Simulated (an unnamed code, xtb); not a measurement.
System: InI, charge 0, multiplicity 3 (an excited triplet; the ground state is a closed-shell singlet). SMILES: [I][In]

Atoms: In1, I2. Bonds: In1-I2.

Optimised bond lengths (Å) and angles (degrees) at several levels: GFN-FF with xtb (a force field, which takes no account of the spin state); GFN2-xTB with xtb; HF/def2-TZVP with the unnamed code.

```tsv
coordinate	GFN-FF	GFN2-xTB	HF/def2-TZVP
In1-I2	2.650	___	2.720
```

**Question.** Fill in the missing entries.

**Answer.** 
- In1-I2, GFN2-xTB: 2.895
